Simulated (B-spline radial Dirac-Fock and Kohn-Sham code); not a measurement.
Form factor and incoherent scattering function of Cf⁴²⁺

System: Cf⁴²⁺ in the configuration 1s2 2s2 2p6 3s2 3p6 3d10 4s2 4p6 4d10 4f10.

Input file task.json (cfg lists n, l and occupation; rrms is the nuclear radius in fm):

```json
{"items": [{
  "Z": 98,
  "q": 42,
  "cfg": [[1, 0, 2], [2, 0, 2], [2, 1, 6], [3, 0, 2], [3, 1, 6], [3, 2, 10], [4, 0, 2], [4, 1, 6], [4, 2, 10], [4, 3, 10]],
  "A": 251,
  "rrms": 5.8435,
  "do": ["scatter"],
  "s": [0.0, 0.05, 0.06, 0.08, 0.1, 0.12, 0.15, 0.19, 0.24, 0.3, 0.38, 0.47, 0.59, 0.74, 0.92, 1.16, 1.45, 1.81, 2.26, 2.83, 3.54, 4.43, 5.55],
  "pz": [0, 0.1, 0.2, 0.3, 0.4, 0.5, 0.6, 0.8, 1.0, 1.2, 1.4, 1.6, 1.8, 2.0, 2.5, 3.0, 4.0, 5.0, 7.0, 10.0, 15.0, 20.0, 30.0, 40.0, 60.0, 100.0],
  "hv_scatter": [1000, 2000, 8047.8, 10000, 20000, 50000, 100000, 200000]
}]}
```

Launch: `python xray_run.py task.json out`

The computed values come from a B-spline atomic structure program: relativistic Hartree-Fock (Dirac-Fock) wave functions, averaged over the configuration. f₀ is the Fourier transform of the spherical electron density, S the Waller-Hartree incoherent function, and s = sin θ/λ. The electron scattering factor follows from the Mott-Bethe formula f_e = 0.023934 Å⁻¹·(Z − f₀)/s².

```tsv
s (Å⁻¹)	f₀	S	f_e (Å)
0	56.000	0.000	–
0.05	55.940	0.043	402.662
0.06	55.914	0.061	279.800
0.08	55.848	0.109	157.637
0.1	55.762	0.170	101.092
0.12	55.658	0.244	70.376
0.15	55.467	0.380	45.244
0.19	55.148	0.606	28.410
0.24	54.650	0.958	18.013
0.3	53.911	1.476	11.725
0.38	52.704	2.316	7.508
0.47	51.073	3.435	5.084
0.59	48.525	5.149	3.402
0.74	44.905	7.522	2.321
0.92	40.237	10.496	1.633
1.16	34.069	14.354	1.137
1.45	27.540	18.569	0.802
1.81	21.545	23.099	0.559
2.26	17.038	27.956	0.379
2.83	13.993	33.072	0.251
3.54	11.386	37.858	0.165
4.43	8.568	41.946	0.109
5.55	6.220	45.418	0.071
```

f₀ starts at the number of electrons, 56, and has fallen to half at s ≈ 1.43 Å⁻¹. The sum of ⟨r²⟩ over the electrons is 3.237 bohr². For an ion f_e diverges as s goes to zero, because of the net charge.
